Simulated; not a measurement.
Reaction (isomerisation): `N[SiH2][SiH2]CO` → `CN([SiH3])[SiH2]O`

Program: an electronic-structure code. Geometries: PBE0-D4/def2-TZVP. ΔE: electronic, gas phase. CCSD(T)/CBS adds triple-zeta CCSD(T) − MP2 to the extrapolated MP2 energy (def2 sets, frozen cores). Functionals use def2-TZVPP. B3LYP here is the variant with VWN-RPA as its local correlation; programs differ in this. One conformer a species, not always the lowest.

| level | ΔE (eV) | difference from CCSD(T)/CBS |
| --- | --- | --- |
| PBE-D4 | -1.77 | 0.37 |
| r2SCAN-D4 | -2.01 | 0.13 |
| PBE0-D4 | -1.89 | 0.25 |
| B3LYP-D4 | -2.07 | 0.07 |
| ωB97X-V | -2.05 | 0.09 |
| ωB97M-V | -2.13 | 0.01 |
| B2PLYP | -2.14 | 0.00 |
| PBE | -1.73 | 0.41 |
| r2SCAN | -2.00 | 0.14 |
| PBE0 | -1.86 | 0.28 |
| B3LYP | -2.01 | 0.13 |
| HF/def2-TZVPP | -2.30 | -0.16 |
| MP2/def2-TZVPP | -2.30 | -0.16 |
| SCS-MP2/def2-TZVPP | -2.29 | -0.15 |
| CCSD/def2-TZVPP | -2.17 | -0.03 |
| CCSD(T)/def2-TZVPP | -2.14 | 0.00 |
| HF/def2-QZVPP | -2.33 | -0.19 |
| MP2/def2-QZVPP | -2.30 | -0.16 |
| SCS-MP2/def2-QZVPP | -2.29 | -0.15 |
| HF/CBS(def2) | -2.33 | -0.19 |
| MP2/CBS(def2) | -2.29 | -0.15 |
| CCSD/CBS(def2) | -2.16 | -0.02 |
| CCSD(T)/CBS | -2.14 | 0 |

Largest T1 diagnostic among the species: 0.012.

From PBE to PBE0 (25 % exact exchange), in def2-TZVPP and without D4, ΔE moves by −0.13 eV. The D4 term adds −0.06 eV with B3LYP and −0.03 eV with PBE0; it sums over pairs of atoms, weighted by their polarisabilities, and B3LYP, whose exchange is more repulsive, gets the larger term.

CCSD(T)/CBS has its own doubt, a few kJ/mol and more with outer-core shells, so smaller differences from it don't rank the levels.

Wall-clock times of runs on species here (14 atoms): PBE-D4/def2-TZVPP single point (2 runs), 1.4 to 7 s each on 2 to 4 threads, plus one NVIDIA H100 GPU for one of the runs; CCSD(T)/def2-TZVPP single point (2 runs), 11 s to 3.9 min each on 2 to 4 threads, plus one NVIDIA H100 GPU for one of the runs. They ran on AMD EPYC 7R13 or AMD EPYC 9R45. The hosts and some GPUs were shared with other jobs. The program was a development build.
